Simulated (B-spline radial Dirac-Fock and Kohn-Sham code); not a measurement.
## Form factor and incoherent scattering function of Cf²⁺

System: Cf²⁺ in the configuration 1s2 2s2 2p6 3s2 3p6 3d10 4s2 4p6 4d10 4f14 5s2 5p6 5d10 5f10 6s2 6p6.

Input file task.json (cfg lists n, l and occupation; rrms is the nuclear radius in fm):

```json
{"items": [{
  "Z": 98,
  "q": 2,
  "cfg": [[1, 0, 2], [2, 0, 2], [2, 1, 6], [3, 0, 2], [3, 1, 6], [3, 2, 10], [4, 0, 2], [4, 1, 6], [4, 2, 10], [4, 3, 14], [5, 0, 2], [5, 1, 6], [5, 2, 10], [5, 3, 10], [6, 0, 2], [6, 1, 6]],
  "A": 251,
  "rrms": 5.8435,
  "do": ["scatter"],
  "s": [0.0, 0.05, 0.1, 0.15, 0.2, 0.25, 0.3, 0.35, 0.4, 0.45, 0.5, 0.6, 0.7, 0.8, 0.9, 1.0, 1.1, 1.2, 1.4, 1.6, 1.8, 2.0, 2.5, 3.0, 3.5, 4.0, 5.0, 6.0],
  "pz": [0, 0.1, 0.2, 0.3, 0.4, 0.5, 0.6, 0.8, 1.0, 1.2, 1.4, 1.6, 1.8, 2.0, 2.5, 3.0, 4.0, 5.0, 7.0, 10.0, 15.0, 20.0, 30.0, 40.0, 60.0, 100.0],
  "hv_scatter": [1000, 5000, 8047.8, 20000, 50000, 100000, 500000, 1000000]
}]}
```

Command: `python xray_run.py task.json out`

Model: Dirac-Fock orbitals of the configuration average with a finite nucleus. Program: a B-spline atomic structure program. f₀ is the Fourier transform of the spherical electron density, S the Waller-Hartree incoherent function, and s = sin θ/λ. The electron scattering factor follows from the Mott-Bethe formula f_e = 0.023934 Å⁻¹·(Z − f₀)/s².

```tsv
s (Å⁻¹)	f₀	S	f_e (Å)
0	96.000	0.000	–
0.05	95.030	1.091	28.436
0.1	92.308	3.843	13.624
0.15	88.315	7.202	10.302
0.2	83.635	10.435	8.596
0.25	78.774	13.374	7.363
0.3	74.077	16.116	6.362
0.35	69.727	18.733	5.524
0.4	65.782	21.224	4.819
0.45	62.231	23.574	4.228
0.5	59.032	25.787	3.731
0.6	53.490	29.890	2.959
0.7	48.828	33.666	2.402
0.8	44.838	37.153	1.988
0.9	41.383	40.383	1.673
1	38.360	43.387	1.427
1.1	35.677	46.168	1.233
1.2	33.258	48.708	1.076
1.4	29.001	53.032	0.843
1.6	25.337	56.518	0.679
1.8	22.219	59.477	0.560
2	19.658	62.131	0.469
2.5	15.443	67.973	0.316
3	13.158	72.836	0.226
3.5	11.477	76.644	0.169
4	9.903	79.525	0.132
5	7.251	83.545	0.087
6	5.672	86.312	0.061
```

f₀ starts at the number of electrons, 96, and has fallen to half at s ≈ 0.72 Å⁻¹. The sum of ⟨r²⟩ over the electrons is 53.57 bohr². For an ion f_e diverges as s goes to zero, because of the net charge.

Values without a named source are computed, but for edge energies of neutral atoms, which are taken from tables.
